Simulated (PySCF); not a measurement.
¹⁹F chemical shifts

Non-relativistic Hamiltonian, one conformer, rapidly exchanging positions averaged, no solvent model. Coordinates at the GFN2-xTB level; shieldings: GIAO PBE0/pcSseg-1; PySCF.

Shieldings were converted by a linear fit to measured shifts: ¹⁹F: δ = 146.13 − 0.903σ +14.6 on sp3 carbon (rms 6.0 ppm, 223 shifts, 7.0 ppm with the 5 outliers that the fit left out vs CFCl3, solution or neat liquid). Occasional misses reach two or three times the rms, and more in compound classes unlike the fitted ones.

(1) Give the ¹⁹F shifts of `FCC[C@@]1(CF)CN[SiH2]N1`, `C[C@@H]1C=C(F)CC1`.

(2) Order these by ¹⁹F shift, lowest first.
A. CCc1sc(C)pc1F
B. CCC1=C[C@@H](F)C1
C. C=C/C=C\C(=C)C(F)(F)F

Answers

(1) 
| compound | environment | δ (ppm) |
| --- | --- | --- |
| [F:1][CH2:2][CH2:3][C@@:4]1([CH2:5][F:6])[CH2:7][NH:8][SiH2:9][NH:10]1 | F1: fluorine on an sp3 carbon | -218.8 |
| [F:1][CH2:2][CH2:3][C@@:4]1([CH2:5][F:6])[CH2:7][NH:8][SiH2:9][NH:10]1 | F6: fluorine on an sp3 carbon | -234.9 |
| C[C@@H]1C=C(F)CC1 | vinylic fluorine | -118.3 |

(2) B (-173.8 ppm, fluorine on an sp3 carbon), A (-124.6 ppm, aryl fluorine), C (-62.9 ppm, fluorine of a CF3 group).

Run times: 5 timed runs behind this (PBE0/pcSseg-1 NMR shielding; inputs of 16 to 22 atoms) took 19 to 96 s of wall time each (median 56 s), on one thread of various Arm Neoverse processors (where recorded). Some hosts were shared, so the times are rough.
